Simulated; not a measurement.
Reactions of C2H8AlNS, SMILES `C[N](C)[AlH][SH]`.

Computed with an electronic-structure code on PBE0-D4/def2-TZVP structures; ΔE is electronic, products minus reactants. CCSD(T)/CBS is the MP2 limit (def2-TZVPP, def2-QZVPP) plus CCSD(T) − MP2 in def2-TZVPP, frozen cores. This one scheme is used for every species. DFT in def2-TZVPP. B3LYP here is the variant with VWN-RPA as its local correlation; programs differ in this. Elements past krypton have def2 core potentials. For Br, In, Mg outer-core shells are correlated without core-valence functions, which leaves a few kJ/mol of doubt a bond. Scalar relativity is left out up to krypton. One conformer a species, not always the lowest.

```json
{"reaction": "`C[N](C)[AlH][SH]` + H–F → `[F][AlH][SH]` + `CNC`", "ωB97X-V (kJ/mol)": "-100", "B3LYP-D4 (kJ/mol)": "-97"}
{"reaction": "`C[N](C)[AlH][SH]` + `N[Si](O)(F)Br` → `C[N](C)[Al]([SH])[Br]` + `N[SiH](O)F`", "ωB97X-V (kJ/mol)": "-69", "B3LYP-D4 (kJ/mol)": "-69"}
{"reaction": "`C[N](C)[AlH][SH]` + `[ZnH][Br]` → `[AlH2][SH]` + `C[N](C)[Zn][Br]`", "ωB97X-V (kJ/mol)": "93", "B3LYP-D4 (kJ/mol)": "98"}
{"reaction": "`C[N](C)[AlH][SH]` + CH₃NH₂ → `C[NH][AlH][SH]` + `CNC`", "ωB97X-V (kJ/mol)": "-3", "B3LYP-D4 (kJ/mol)": "-2"}
{"reaction": "`C[N](C)[AlH][SH]` + `O[SiH](Cl)Br` → `C[Si](O)(Cl)Br` + `C[NH][AlH][SH]`", "ωB97X-V (kJ/mol)": "-86", "B3LYP-D4 (kJ/mol)": "-86"}
{"reaction": "`C[N](C)[AlH][SH]` + H₂O → `[OH][AlH][SH]` + `CNC`", "ωB97X-V (kJ/mol)": "-50", "B3LYP-D4 (kJ/mol)": "-48"}
{"reaction": "`C[N](C)[AlH][SH]` + `NC#CO` → `COC#CN` + `C[NH][AlH][SH]`", "ωB97X-V (kJ/mol)": "10", "B3LYP-D4 (kJ/mol)": "9"}
{"reaction": "`C[N](C)[AlH][SH]` + `C[NH][In]([Cl])[Cl]` → `C[NH][AlH][SH]` + `C[N](C)[In]([Cl])[Cl]`", "ωB97X-V (kJ/mol)": "-2", "B3LYP-D4 (kJ/mol)": "-3"}
{"reaction": "`C[N](C)[AlH][SH]` + `C[O][Mg][OH]` → `C[O][Mg][O]C` + `C[NH][AlH][SH]`", "ωB97X-V (kJ/mol)": "27", "B3LYP-D4 (kJ/mol)": "25"}
{"reaction": "`C[N](C)[AlH][SH]` + H₂ → `[AlH2][SH]` + `CNC`", "ωB97X-V (kJ/mol)": "65", "B3LYP-D4 (kJ/mol)": "71"}
```

(1) Give the CCSD(T)/CBS values in the same order. (Estimate.)

Largest T1 diagnostic: 0.014, for `C[N](C)[In]([Cl])[Cl]`.

## Answers

(1) The calculation gave: -94, -73, 89, -2, -89, -44, 13, -5, 30, 72 kJ/mol.

Wall-clock times of runs on species here (2 to 13 atoms): PBE0-D4/def2-TZVPP single point (23 runs), 0.05 to 16 s each on 2 to 4 threads, plus one NVIDIA H100 GPU for 4 of the runs; wB97X-V/def2-TZVPP single point (23 runs), 0.15 to 20 s each on 2 to 4 threads, plus one NVIDIA H100 GPU for 4 of the runs; MP2/def2-QZVPP single point (14 runs), 4.2 to 47 s each on 2 to 4 threads, plus one NVIDIA H100 GPU for 3 of the runs; PBE0-D4/def2-TZVP vibrational analysis (20 runs), 0.15 s to 6.3 min each on 2 to 4 threads, plus one NVIDIA H100 GPU for 2 of the runs. They ran on various AMD EPYC, Arm Neoverse and Intel Xeon processors (where recorded). Some hosts and some GPUs were shared, and the program was a development build.
